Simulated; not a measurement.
Reactions of C3H4Se (`CC1=C[Se]1`).

Calculated with an electronic-structure code (gas phase, PBE0-D4/def2-TZVP geometries, no zero-point term in ΔE). CCSD(T)/CBS adds triple-zeta CCSD(T) − MP2 to the extrapolated MP2 energy (def2 sets, frozen cores). This one scheme is used for every species, atoms too. No spin–orbit coupling; open shells (•) take unrestricted orbitals. Spin–orbit coupling would lower the free atoms: a little for C; clearly for Se. For Se outer-core shells are correlated without core-valence functions, so the limit isn't a true one: a few kJ/mol of doubt a bond, and 10 to 20 or more in all where bonds break to atoms. Scalar relativity is left out up to krypton. One conformer a species, not always the lowest.

Problem. Order these by ΔE at CCSD(T)/CBS, lowest first. (An estimate is asked.)
A. `CC1=C[Se]1` + H₂O → `OC1=C[Se]1` + CH₄
B. `CC1=C[Se]1` → `C=C=C[SeH]`
C. `CC1=C[Se]1` + CH₃SH → `CSC` + `C1=C[Se]1`
D. `CC1=C[Se]1` → `C1=C[Se]C1`
E. `CC1=C[Se]1` → `[Se]=C1CC1`
F. `CC1=C[Se]1` → 3 C• + 4 H• + Se•
G. `CC1=C[Se]1` → `C1=C[Se]1` + `[CH2]` (triplet)
H. `CC1=C[Se]1` + H₂ → `C1=C[Se]1` + CH₄

Solution. D (-81.5 kJ/mol), H (-35.9 kJ/mol), B (-22.1 kJ/mol), E (-13.9 kJ/mol), C (+34.4 kJ/mol), A (+56.0 kJ/mol), G (+467.2 kJ/mol), F (+3085.1 kJ/mol).

Largest T1 diagnostic: 0.015, for `[Se]=C1CC1`.

Wall-clock times of runs on species here (2 to 9 atoms): PBE0-D4/def2-TZVP relaxation (12 runs), 0.15 to 80 s each; PBE0-D4/def2-TZVP vibrational analysis (12 runs), 0.15 s to 3.2 min each. They ran on 2 to 4 threads of various AMD EPYC, Arm Neoverse and Intel Xeon processors (where recorded). Some hosts were shared, so the times are rough. The program was a development build.
